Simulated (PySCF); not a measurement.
Bonds (- single, = double, # triple, : aromatic): Ge1-Ge2 2.419 Å. Ge1 carries H3, H4, H5; Ge2 carries H6, H7, H8.

Geometry: PBE0-D3(BJ)/def2-TZVP; GIAO absolute shieldings from PySCF, gas phase, non-relativistic, averaged over equivalent atoms.

At wB97X-D/pcSseg-2 (210 basis functions, 39 s wall time on 1 thread of an Arm Neoverse N1, shared host):
| atoms | σ (ppm) |
| --- | --- |
| Ge1/Ge2 | 1654.4 |
| H3/H4/H5/H6/H7/H8 | 27.80 |

What do these become at B97-2/pcSseg-2?

Results:


| atoms | σ at B97-2/pcSseg-2 | change |
| --- | --- | --- |
| Ge1/Ge2 | 1648.6 | -5.8 |
| H3/H4/H5/H6/H7/H8 | 27.77 | -0.03 |

The largest change is at Ge1/Ge2 (germanium bonded to Ge, 3 H). Cost: 210 basis functions, 28 s wall time on 1 thread of an Arm Neoverse N1, shared host.

Relativistic effects, spin–orbit coupling among them, are left out; they matter for Ge and for the light atoms bonded to it.
